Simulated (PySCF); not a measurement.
The aim was a calculation of C6H5O, charge -1, singlet, at a GFN2-xTB geometry (a state made from the parent by changing its charge) with HF/3-21G (PySCF).

PySCF was given this input:
```python
from pyscf import gto, scf

mol = gto.Mole()
mol.atom = '''
O     2.18772998    0.77056568    0.14399269
C     1.00035485    0.35234655    0.06584167
C    -0.04515596    1.09306027   -0.57422134
C    -1.33445772    0.62980775   -0.65437662
C    -1.69626729   -0.59746192   -0.11164545
C    -0.71393632   -1.35129632    0.51955478
C     0.58051804   -0.90449420    0.60945797
H     0.07088183    1.52607915   -0.76858683
H    -2.09237270    1.23364712   -1.15282369
H    -2.71799632   -0.95733692   -0.17889393
H    -0.98055295   -2.31599781    0.95056891
H     1.33004280   -1.51193511    1.10768575
'''
mol.basis = '3-21g'
mol.charge = -1
mol.verbose = 3
mol.build()

mf = scf.RHF(mol)
mf.kernel()
mf.analyze()
```

Output, abridged:

```
converged SCF energy = -302.238637360669
**** MO energy ****
MO #1   energy= -20.1434508888381  occ= 2
MO #2   energy= -11.0247337278838  occ= 2
MO #3   energy= -11.0010388893048  occ= 2
MO #4   energy= -11.0002956745057  occ= 2
MO #5   energy= -10.9911122662804  occ= 2
MO #6   energy= -10.9682081850442  occ= 2
MO #7   energy= -10.9555033075054  occ= 2
MO #8   energy= -1.09998088664666  occ= 2
MO #9   energy= -0.949239510404276 occ= 2
MO #10  energy= -0.862707270808516 occ= 2
MO #11  energy= -0.789763702985844 occ= 2
MO #12  energy= -0.684364341011967 occ= 2
MO #13  energy= -0.608359871593825 occ= 2
MO #14  energy= -0.538863694392049 occ= 2
MO #15  energy= -0.465493565787462 occ= 2
MO #16  energy= -0.44503402404294  occ= 2
MO #17  energy= -0.406600241597211 occ= 2
MO #18  energy= -0.36672132912356  occ= 2
MO #19  energy= -0.338711238468526 occ= 2
MO #20  energy= -0.320966075896    occ= 2
MO #21  energy= -0.305681352626081 occ= 2
MO #22  energy= -0.246177188000871 occ= 2
MO #23  energy= -0.164696141684047 occ= 2
MO #24  energy= -0.155934513279801 occ= 2
MO #25  energy= -0.0582788391960927 occ= 2
MO #26  energy= 0.338781922871506  occ= 0
MO #27  energy= 0.382713293341237  occ= 0
MO #28  energy= 0.430210576121633  occ= 0
MO #29  energy= 0.486481765039713  occ= 0
MO #30  energy= 0.517996890854274  occ= 0
MO #31  energy= 0.533903977553055  occ= 0
MO #32  energy= 0.578390317879397  occ= 0
MO #33  energy= 0.586052139594126  occ= 0
 ** Mulliken atomic charges  **
charge of    0O =     -0.68646
charge of    1C =      0.33443
charge of    2C =     -0.43187
charge of    3C =     -0.03812
charge of    4C =     -0.25702
charge of    5C =     -0.07948
charge of    6C =     -0.24894
charge of    7H =      0.17937
charge of    8H =      0.05511
charge of    9H =      0.05088
charge of   10H =      0.05996
charge of   11H =      0.06213

WARN: System has nonzero charge -1; the dipole moment is origin-dependent.
Location of origin: [0. 0. 0.]

Dipole moment(X, Y, Z, Debye): -4.33469, -1.48106, -0.30885
```

Task: Why isn't this the intended calculation, and what should change?

Result: Atom 8 was placed far too close to atom 3. The run ends without an error, but with the wrong result: -302.23864 Eh against -303.25910 Eh for the correct input (640.3 kcal/mol). Signs: nuclear repulsion 266.70 Eh in place of 261.61 Eh. Mend: move it back to a bonding distance.
```diff
-H     0.07088183    1.52607915   -0.76858683
+    H     0.21270579    2.05532444   -1.00614464
```
